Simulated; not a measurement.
Al2(mu-H)2(F)4 (Al₂F₄H₂), SMILES [F][AlH][F].[F][AlH][F] (of the two monomers; the molecule is their bridged dimer), neutral, multiplicity 1.

The structure is a stationary point at B3LYP-D3(BJ)/def2-SVP. The isomer is the one that the SMILES or the coordinates give; other isomers of the formula were not compared.

Two levels are set side by side: PBE/def2-SVPD and CAM-B3LYP/def2-SVPD. Energy differences of separate SCF runs at the same geometry; the states with an electron removed or added have multiplicity 2 and 2. Differences are taken from unrounded values.

```json
[
 {"quantity": "vertical ionisation energy (eV)", "PBE": "12.26"},
 {"quantity": "vertical singlet–triplet gap (eV)", "PBE": "6.10"}
]
```

**Question.** These are the PBE values. What does CAM-B3LYP give? (An estimate is asked for; the answer gives what the named calculation found.)

**Answer.** 
```csv
quantity,CAM-B3LYP,PBE minus CAM-B3LYP
vertical ionisation energy (eV),13.35,-1.09
vertical singlet–triplet gap (eV),7.14,-1.04
```
